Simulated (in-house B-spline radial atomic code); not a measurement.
Successive ionisation energies of curium; each step leads to the configuration of the next row (after the last: [Ar] 3d3/2(4)). Dirac energy differences include first-order Breit, QED and recoil terms. NIST's values go from ground level to ground level; the uncertainty of those that are theory runs from under 0.1 % in few-electron ions to several per cent in heavy many-electron ones. Computed with a B-spline radial code for spherical atoms: Dirac-Hartree-Fock, jj configuration that fills j = l - 1/2 first, finite nuclei.

A number in brackets counts the electrons of a j subshell.

| ion | configuration | ionisation energy (eV) | tabulated value (eV) | tabulated kind | computed minus tabulated (eV) | highest orbital | largest mean radius (bohr) |
| --- | --- | --- | --- | --- | --- | --- | --- |
| Cm57+ | [Kr] 4d3/2(3) | 3595.0 | 3593 | tabulated theory | 2 | 4d3/2 | 0.29754 |
| Cm58+ | [Kr] 4d3/2(2) | 3676.2 | 3679 | tabulated theory | -3 | 4d3/2 | 0.29628 |
| Cm59+ | [Kr] 4d3/2(1) | 3758.1 | 3758 | tabulated theory | 0 | 4d3/2 | 0.29502 |
| Cm60+ | [Ar] 3d10 4s2 4p6 | 4078.6 | 4078 | tabulated theory | 1 | 4p3/2 | 0.29378 |
| Cm61+ | [Ar] 3d10 4s2 4p1/2(2) 4p3/2(3) | 4157.6 | 4156 | tabulated theory | 2 | 4p3/2 | 0.29247 |
| Cm62+ | [Ar] 3d10 4s2 4p1/2(2) 4p3/2(2) | 4237.2 | 4239 | tabulated theory | -2 | 4p3/2 | 0.29133 |
| Cm63+ | [Ar] 3d10 4s2 4p1/2(2) 4p3/2(1) | 4317.1 | 4317 | tabulated theory | 0 | 4p3/2 | 0.29019 |
| Cm64+ | [Ar] 3d10 4s2 4p1/2(2) | 4790.7 | 4791 | tabulated theory | 0 | 4p1/2 | 0.26948 |
| Cm65+ | [Ar] 3d10 4s2 4p1/2(1) | 4882.4 | 4880 | tabulated theory | 2 | 4p1/2 | 0.26863 |
| Cm66+ | [Ar] 3d10 4s2 | 5112.9 | 5110 | tabulated theory | 3 | 4s1/2 | 0.26778 |
| Cm67+ | [Ar] 3d10 4s1 | 5203.4 | 5200 | tabulated theory | 3 | 4s1/2 | 0.26675 |
| Cm68+ | [Ar] 3d10 | 8269.0 | 8270 | tabulated theory | -1 | 3d5/2 | 0.14387 |
| Cm69+ | [Ar] 3d3/2(4) 3d5/2(5) | 8448.5 | 8440 | tabulated theory | 8 | 3d5/2 | 0.14327 |
| Cm70+ | [Ar] 3d3/2(4) 3d5/2(4) | 8629.5 | 8620 | tabulated theory | 9 | 3d5/2 | 0.14267 |
| Cm71+ | [Ar] 3d3/2(4) 3d5/2(3) | 8812.0 | 8820 | tabulated theory | -8 | 3d5/2 | 0.14207 |
| Cm72+ | [Ar] 3d3/2(4) 3d5/2(2) | 8996.2 | 9000 | tabulated theory | -4 | 3d5/2 | 0.14147 |
| Cm73+ | [Ar] 3d3/2(4) 3d5/2(1) | 9181.9 | 9180 | tabulated theory | 2 | 3d5/2 | 0.14088 |

**Question.** Where is the largest jump?

**Answer.** From Cm67+ to Cm68+, by a factor of 1.59 (5203.4 to 8269 eV); the highest orbital goes from 4s1/2 to 3d5/2.

Cost: 18 timed runs behind this took 0.18 to 1.1 s of wall time each (median 0.46 s), on one thread (processor not recorded).
